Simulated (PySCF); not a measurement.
Job file and geometry (Å, from GFN2-xTB) of a spin–spin coupling run on SMILES C/C(=C\Br)CCO, C5H9BrO, B3LYP/pcJ-1 Br:pcSseg-1 indirect spin-spin coupling, non-relativistic, gas phase (PySCF); density fitting, a coarse starting grid and PySCF grid level 2 are the driver's defaults:

```
$ OMP_NUM_THREADS=1 python probes_run.py task.json out

{"job": {"kind": "j", "xc": "B3LYP", "basis": "pcJ-1"}, "charge": 0, "multiplicity": 1}
C     -1.847083    -0.810004    -0.656491
C     -0.723071     0.010189    -0.106580
C     -0.860392     1.220319     0.413802
Br    -2.522098     2.125488     0.574259
C      0.631160    -0.651428    -0.202903
C      1.732803    -0.056642     0.677307
O      2.118160     1.246071     0.310328
H     -2.768823    -0.238262    -0.713061
H     -1.594631    -1.169890    -1.653232
H     -2.019510    -1.680012    -0.022623
H     -0.043172     1.808070     0.794728
H      0.956079    -0.618734    -1.249683
H      0.516274    -1.705102     0.063403
H      1.390171     0.018709     1.712054
H      2.603304    -0.728773     0.651276
H      2.423230     1.238946    -0.603996
```

**Question.** What does the program print?

**Answer.** 
```
coarse grid: 60664 points
cycle   1  E = -2844.9723967389  dE = -4.743e-01  |g| = 1.013e+00  |ddm| = 3.373e+00
cycle   2  E = -2844.8679801459  dE =  1.044e-01  |g| = 1.125e+00  |ddm| = 1.596e+00
cycle   3  E = -2845.0686483564  dE = -2.007e-01  |g| = 2.637e-01  |ddm| = 1.234e+00
cycle   4  E = -2845.0799204791  dE = -1.127e-02  |g| = 5.344e-02  |ddm| = 2.087e-01
cycle   5  E = -2845.0803398745  dE = -4.194e-04  |g| = 1.885e-02  |ddm| = 4.276e-02
cycle   6  E = -2845.0804122028  dE = -7.233e-05  |g| = 6.839e-03  |ddm| = 1.879e-02
cycle   7  E = -2845.0804232343  dE = -1.103e-05  |g| = 1.599e-03  |ddm| = 6.673e-03
cycle   8  E = -2845.0804238462  dE = -6.120e-07  |g| = 4.068e-04  |ddm| = 1.897e-03
final grid: 128672 points
cycle   9  E = -2845.0803481241  dE =  4.851e-09  |g| = 6.546e-04  |ddm| = 2.651e-03
cycle  10  E = -2845.0803479282  dE =  1.959e-07  |g| = 1.095e-03  |ddm| = 1.855e-03
cycle  11  E = -2845.0803482393  dE = -3.111e-07  |g| = 8.789e-05  |ddm| = 1.130e-03
cycle  12  E = -2845.0803482411  dE = -1.819e-09  |g| = 2.207e-05  |ddm| = 9.131e-05
cycle  13  E = -2845.0803482413  dE = -1.069e-10  |g| = 3.734e-06  |ddm| = 2.051e-05
converged SCF energy = -2845.0803482413

Indirect spin-spin couplings (Hz)
  i      j    bonds     total        FC       PSO       DSO        SD
  0 C    1 C    1     45.885    47.113    -1.495     0.266         -
  0 C    2 C    2      0.256     0.475    -0.246     0.027         -
  0 C    4 C    2      3.598     3.803    -0.233     0.029         -
  0 C    5 C    3      3.220     3.227     0.035    -0.042         -
  0 C    7 H    1    136.916   135.134     0.904     0.878         -
  0 C    8 H    1    131.099   129.114     1.215     0.770         -
  0 C    9 H    1    132.237   130.252     1.208     0.777         -
  0 C   10 H    3      7.599     7.629     0.377    -0.407         -
  0 C   11 H    3      1.314     1.295     0.006     0.013         -
  0 C   12 H    3      3.972     3.925    -0.127     0.174         -
  0 C   13 H    4     -0.291    -0.307     0.155    -0.139         -
  0 C   14 H    4      0.464     0.437     0.263    -0.236         -
  1 C    2 C    1     87.637    96.214    -8.926     0.348         -
  1 C    4 C    1     42.387    43.397    -1.302     0.291         -
  1 C    5 C    2     -1.813    -1.653    -0.218     0.058         -
  1 C    6 O    3      0.360     0.321     0.049    -0.010         -
  1 C    7 H    2     -4.120    -4.059    -0.158     0.097         -
  1 C    8 H    2     -6.879    -6.918    -0.011     0.050         -
  1 C    9 H    2     -7.421    -7.530     0.047     0.062         -
  1 C   10 H    2      5.636     6.788    -1.023    -0.128         -
  1 C   11 H    2     -6.456    -6.593    -0.003     0.141         -
  1 C   12 H    2     -6.332    -6.305    -0.142     0.116         -
  1 C   13 H    3      3.581     3.587    -0.214     0.208         -
  1 C   14 H    3      9.839     9.875     0.266    -0.302         -
  2 C    4 C    2      5.417     5.374    -0.008     0.051         -
  2 C    5 C    3      3.176     3.133    -0.041     0.084         -
  2 C    6 O    4     -3.863    -3.845     0.029    -0.047         -
  2 C    7 H    3      7.040     7.230    -0.449     0.259         -
  2 C    8 H    3      7.571     7.485     0.324    -0.238         -
  2 C    9 H    3      6.672     6.632     0.203    -0.163         -
  2 C   10 H    1    211.739   211.082    -0.810     1.467         -
  2 C   11 H    3      5.070     5.056     0.094    -0.079         -
  2 C   12 H    3      9.141     9.077     0.310    -0.246         -
  2 C   14 H    4     -0.538    -0.582     0.271    -0.227         -
  4 C    5 C    1     35.370    35.835    -0.716     0.251         -
  4 C    6 O    2      0.104    -0.319     0.422     0.001         -
  4 C    7 H    3      8.719     8.690     0.357    -0.328         -
  4 C    8 H    3      3.470     3.422    -0.105     0.153         -
  4 C    9 H    3      1.895     1.872    -0.027     0.050         -
  4 C   10 H    3      4.241     4.153    -0.076     0.164         -
  4 C   11 H    1    131.636   129.750     0.875     1.010         -
  4 C   12 H    1    132.105   130.313     0.815     0.977         -
  4 C   13 H    2     -2.145    -2.125     0.007    -0.027         -
  4 C   14 H    2      1.481     1.601    -0.073    -0.047         -
  4 C   15 H    3      1.348     1.174     0.111     0.063         -
  5 C    6 O    1     20.204    21.209    -0.898    -0.106         -
  5 C    7 H    4      1.758     1.752     0.251    -0.246         -
  5 C    8 H    4     -0.151    -0.159     0.183    -0.175         -
  5 C    9 H    4     -0.170    -0.173     0.108    -0.105         -
  5 C   11 H    2     -5.537    -5.500    -0.029    -0.007         -
  5 C   12 H    2     -0.455    -0.475     0.001     0.019         -
  5 C   13 H    1    151.676   150.719    -0.079     1.037         -
  5 C   14 H    1    142.945   141.852     0.111     0.981         -
  5 C   15 H    2     -2.550    -2.717     0.700    -0.533         -
  6 O   10 H    5      0.598     0.417     0.553    -0.372         -
  6 O   11 H    3     -2.337    -2.092    -0.255     0.011         -
  6 O   12 H    3     -3.404    -3.639    -0.022     0.257         -
  6 O   13 H    2    -15.112   -14.409    -0.771     0.068         -
  6 O   14 H    2     -3.008    -2.607    -0.574     0.173         -
  6 O   15 H    1    -72.716   -59.916   -12.440    -0.361         -
  7 H    8 H    2    -13.114   -13.606     2.571    -2.079         -
  7 H    9 H    2    -14.306   -14.843     2.544    -2.007         -
  7 H   10 H    4     -0.376    -0.169     1.430    -1.636         -
  7 H   11 H    4     -0.385    -0.500     1.188    -1.073         -
  7 H   12 H    4      0.860     0.712     1.452    -1.304         -
  7 H   14 H    5      0.421     0.406     1.175    -1.161         -
  8 H    9 H    2    -18.473   -18.819     2.627    -2.281         -
  8 H   10 H    4     -1.731    -1.753     1.525    -1.502         -
  8 H   11 H    4     -1.672    -1.806    -1.203     1.337         -
  8 H   12 H    4     -0.992    -1.059    -0.414     0.481         -
  9 H   10 H    4     -3.181    -3.188     1.475    -1.467         -
  9 H   11 H    4     -2.079    -2.101     0.899    -0.877         -
  9 H   12 H    4     -1.249    -1.407    -1.382     1.540         -
  9 H   13 H    5      0.275     0.232     0.121    -0.079         -
 10 H   11 H    4     -2.864    -2.996     0.620    -0.488         -
 10 H   12 H    4     -1.456    -1.575     1.344    -1.225         -
 10 H   13 H    5      0.474     0.028    -1.844     2.291         -
 10 H   14 H    5      0.216     0.077     1.243    -1.104         -
 11 H   12 H    2    -18.161   -18.461     2.056    -1.756         -
 11 H   13 H    3     12.243    12.274     2.585    -2.615         -
 11 H   14 H    3      2.984     3.012     0.309    -0.337         -
 12 H   13 H    3      1.281     1.259     0.338    -0.315         -
 12 H   14 H    3      3.444     3.433    -0.249     0.260         -
 12 H   15 H    4     -0.910    -0.863     1.521    -1.569         -
 13 H   14 H    2    -12.374   -12.471     2.076    -1.980         -
 13 H   15 H    3     17.133    17.139     4.441    -4.448         -
 14 H   15 H    3      1.421     1.556     0.840    -0.975         -
```

Size and cost of the density-fitted run: 293 basis functions, 97 s wall time on 1 thread of an Arm Neoverse V1, shared host; peak memory 1.3 GiB.
